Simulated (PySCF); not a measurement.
Level of theory: PBE-D3(BJ)/def2-TZVP // PBE-D3(BJ)/def2-SVP run with PySCF. All species are isolated molecules in the gas phase. One relaxed conformer stands for a flexible species; it need not be the lowest. 

Reference species: [Fe(formamidinato)2] (triplet; the order of the spin states depends on the level) (neutral, multiplicity 3).

```
Item                                       Value
----------------------------------------  ------
charge on the central atom (Mulliken)     0.34 e
charge on the central atom (meta-Löwdin)  0.73 e
coordination number                            6
```

Changed species: [Ni(formamidinato)2] (excited triplet) (M = Ni, multiplicity 3; the reference has M = Fe, multiplicity 3).

### Question
What does the change do to the charge on the central atom (Mulliken), charge on the central atom (meta-Löwdin) and coordination number?

### Answer
the charge on the central atom (Mulliken) falls by 0.06 e, to 0.28 e; the charge on the central atom (meta-Löwdin) rises by 0.08 e, to 0.81 e; the coordination number stays essentially unchanged.
